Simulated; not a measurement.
Reactions of `[SiH3]CN[SiH2]Cl`.

Calculated with an electronic-structure code (gas phase, PBE0-D4/def2-TZVP geometries, no zero-point term in ΔE). CCSD(T)/CBS is the MP2 limit (def2-TZVPP, def2-QZVPP) plus CCSD(T) − MP2 in def2-TZVPP, frozen cores. This one scheme is used for every species, atoms too. No spin–orbit coupling; open shells (•) take unrestricted orbitals. Spin–orbit coupling would lower the free atoms: a little for C, Cl, Si. Bonds to Ge, Sc are less sure, by a few kJ/mol each and by 10 to 20 or more in all where they break to atoms, as the def2 sets lack core-valence functions. Scalar relativity is left out up to krypton. Each species was taken in one conformer, which may not be the lowest.

(1) Order these by ΔE at CCSD(T)/CBS, lowest first. (An estimate is asked.)
A. `[SiH3]CN[SiH2]Cl` → `NC([SiH3])[SiH2]Cl`
B. `[SiH3]CN[SiH2]Cl` + `[OH][Sc]([OH])[OH]` → `[OH][Sc]([OH])[O][SiH3]` + `CN[SiH2]Cl`
C. `[SiH3]CN[SiH2]Cl` + `[NH2][GeH3]` → `Cl[SiH2][NH][GeH3]` + `NC[SiH3]`
D. `[SiH3]CN[SiH2]Cl` → `N[SiH2]C[SiH2]Cl`
E. `[SiH3]CN[SiH2]Cl` + PH₃ → `P[SiH2]Cl` + `NC[SiH3]`
F. `[SiH3]CN[SiH2]Cl` → `CN[SiH2]Cl` + `[SiH2]`
G. `[SiH3]CN[SiH2]Cl` → C• + Cl• + 8 H• + N• + 2 Si•
H. `[SiH3]CN[SiH2]Cl` + `N=C=O` → `O=C=N[SiH3]` + `CN[SiH2]Cl`

Largest T1 diagnostic: 0.018, for `N=C=O`.

## Answers

(1) B (-130.6 kJ/mol), H (-100.5 kJ/mol), D (-90.3 kJ/mol), C (-10.4 kJ/mol), E (+47.3 kJ/mol), A (+64.8 kJ/mol), F (+221.4 kJ/mol), G (+4318.7 kJ/mol).

Wall times of runs on species here (3 to 13 atoms): PBE0-D4/def2-TZVPP single point (14 runs), 0.25 to 6 s each; MP2/def2-QZVPP single point (11 runs), 9 to 50 s each; PBE0-D4/def2-TZVP relaxation (14 runs), 1.3 to 57 s each; PBE0-D4/def2-TZVP vibrational analysis (11 runs), 0.9 s to 2.5 min each. They ran on 2 to 4 threads of Arm Neoverse V1 or Arm Neoverse V2 (where recorded). Some hosts were shared, so the times are rough. The program was a development build.
